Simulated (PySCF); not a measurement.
Match the calculated data to a structure.

All candidates are C4H6F2O2.

| technique | computed result |
| --- | --- |
| 13C NMR | chemical shifts (computed TMS as zero) by class: 118.4 (1 C), 96.1 (1 C), 74.4 (2 C) ppm [GIAO PBE0/pcSseg-1] |
| Dipole | 2.26 D [PBE0/pcSseg-1] |
| 1H NMR | chemical shifts (computed TMS as zero) by class: 5.01 (2 H), 4.16 (4 H) ppm [GIAO PBE0/pcSseg-1] |
| NMR, other nuclei | isotropic shieldings of nuclei other than C and H, by class: 269 (2 O), 304 (2 F) ppm [GIAO PBE0/pcSseg-1] |
| Rotational structure | rotational constants A, B, C: 3.436, 1.832, 1.587 GHz [GFN2-xTB] |

Gas-phase values; electronic properties from PySCF, density fitting. Levels stand in brackets. Isolated species at its GFN2-xTB geometry (one conformer only). NMR classes are plain means over equivalent atoms (diastereotopic ones count apart unless rotation or inversion swaps them), as if these changed places fast.

Problem. Which candidate is it?
A. `FC1(F)COCOC1`
B. `C[C@@]1(OC(F)F)CO1`
C. `FC1(F)OCCCO1`
D. `CO[C@H](CF)C(=O)F`

Solution. A. It is `FC1(F)COCOC1`. Numbering: `[F:1][C:2]1([F:3])[CH2:4][O:5][CH2:6][O:7][CH2:8]1`. Its formula, C4H6F2O2, gives 1 degree of unsaturation: 1 ring and 0 π bonds in the structure found. 4 carbons fall into 3 classes; from least to most shielded: CF2 carbon [C2] (118.4 ppm), sp3 carbon bearing two oxygens [C6] (96.1 ppm), ring sp3 carbon bound to oxygen [C4/C8] (74.4 ppm, 2 C). Hydrogen classes from least to most shielded: 2 H on an sp3 carbon bearing two oxygens, C6 (5.01 ppm, a mean of values up to 0.6 ppm apart in this geometry), 4 H on 2 like atoms (sp3 carbon bound to oxygen), C4/C8 (4.16 ppm, a mean of values up to 0.7 ppm apart in this geometry). The other shieldings belong to: 269 ppm, cyclic ether oxygen [O5/O7]; 304 ppm, fluorine of a CF2 group [F1/F3]. The optimised geometry has point group Cs and is an asymmetric top.

The others, at the same levels:
- `FC1(F)OCCCO1` fails: its computed 13C shifts are 129.4 (1 C), 67.7 (2 C), 26.6 (1 C) ppm, 1H shifts are 4.37 (4 H), 1.68 (2 H) ppm and smallest rotational constant is 1.712 GHz (against 1.587 GHz).
- `CO[C@H](CF)C(=O)F` fails: it has 4 carbon classes against 3; its computed 13C shifts are 171.9 (1 C), 87.2 (1 C), 81.5 (1 C), 59.9 (1 C) ppm, 1H shifts are 4.98 (1 H), 4.86 (1 H), 4.14 (1 H), 3.67 (3 H) ppm and rotational constant A is 2.422 GHz (against 3.436 GHz).
- `C[C@@]1(OC(F)F)CO1` fails: it has 4 carbon classes against 3; its computed 13C shifts are 123.8 (1 C), 80.1 (1 C), 53.1 (1 C), 22.6 (1 C) ppm, 1H shifts are 6.58 (1 H), 2.89 (1 H), 2.45 (1 H), 1.80 (3 H) ppm and rotational constant A is 3.780 GHz (against 3.436 GHz).

Each candidate is one conformer, not necessarily the lowest. The conformers computed, where there is a choice (atom-mapped SMILES and torsion angles):
- `[CH3:1][O:2][C@H:3]([CH2:4][F:5])[C:6](=[O:7])[F:8]`: C1–O2–C3–C4 -172°, O2–C3–C4–F5 167°, O2–C3–C6–O7 20°
- `[CH3:1][C@@:2]1([O:3][CH:4]([F:5])[F:6])[CH2:7][O:8]1`: C1–C2–O3–C4 -88°, C2–O3–C4–F5 -157°

The conformers of `FC1(F)COCOC1` and `FC1(F)OCCCO1` aren't listed.

Cost: 5 timed runs behind this (inputs of 14 atoms) needed 18 to 42 s of wall time each (median 29 s), on one thread of Arm Neoverse V1 or Arm Neoverse V2 (where recorded). Some hosts were shared with other jobs.
